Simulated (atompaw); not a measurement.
# Scattering properties, PAW (atompaw) potential for fluorine (F)

atompaw 4.2.0.5 input, output lines left out:

```
F 9
LDA-PW scalarrelativistic loggrid 1500 logderivrange -4 5 226
2 2 0 0 0 0
2 1 4.75
0 0 0
c
v
v
1
1.45 1.40 1.05 1.45
y
-2.05
n
y
0.05
n
custom polynom2 7 10 vanderbiltortho sinc
bessel
0.90
0.90
1.45
1.45
```

The phase is arctan(r·u′/u) with u = r·R(r), unwrapped; energies in Ry, scanned from -4 to 5 Ry. A pole is an energy at which the radial function vanishes at the test radius. The pseudo phase is shifted by a multiple of π to meet the all-electron one at the reference energy, and phase errors are pseudo minus all-electron; the curves can meet again beyond the range given. Levels narrower than the energy grid can be missing from the lists of poles.

Problem. For each channel, where are the poles, and over which energies does the pseudopotential scatter like the atom?

Solution.

| channel | radius (bohr) | reference energy (Ry) | poles, all-electron | poles, pseudo | unbroken range about the reference energy with phases within 0.05 rad | phase error 1 Ry above the reference energy (rad) |
| --- | --- | --- | --- | --- | --- | --- |
| s | 1.46 | -2.47 | -0.98 | -0.98 | the whole range | +0.000 |
| p | 1.46 | -1.12 | 0.25 | 0.25 | below 4.6 | -0.000 |

Phases in the s channel:

```
E (Ry)  all-electron  pseudo
 -4.00         0.824   0.824
 -3.76         0.687   0.687
 -3.52         0.482   0.482
 -3.28         0.174   0.174
 -3.04        -0.233  -0.233
 -2.80        -0.639  -0.639
 -2.56        -0.945  -0.945
 -2.32        -1.149  -1.149
 -2.08        -1.286  -1.286
 -1.84        -1.382  -1.382
 -1.60        -1.452  -1.452
 -1.36        -1.506  -1.506
 -1.12        -1.549  -1.549
 -0.88        -1.585  -1.585
 -0.64        -1.615  -1.615
 -0.40        -1.641  -1.641
 -0.16        -1.665  -1.665
  0.08        -1.686  -1.686
  0.32        -1.706  -1.706
  0.56        -1.724  -1.724
  0.80        -1.742  -1.742
  1.04        -1.760  -1.760
  1.28        -1.777  -1.777
  1.52        -1.794  -1.794
  1.76        -1.812  -1.812
  2.00        -1.830  -1.830
  2.24        -1.848  -1.849
  2.48        -1.868  -1.868
  2.72        -1.889  -1.889
  2.96        -1.911  -1.911
  3.20        -1.935  -1.935
  3.44        -1.961  -1.962
  3.68        -1.990  -1.991
  3.92        -2.023  -2.023
  4.16        -2.059  -2.060
  4.40        -2.100  -2.101
  4.64        -2.148  -2.149
  4.88        -2.203  -2.205
```

The atompaw run behind this took 0.8 s of wall time on one thread (processor not recorded).
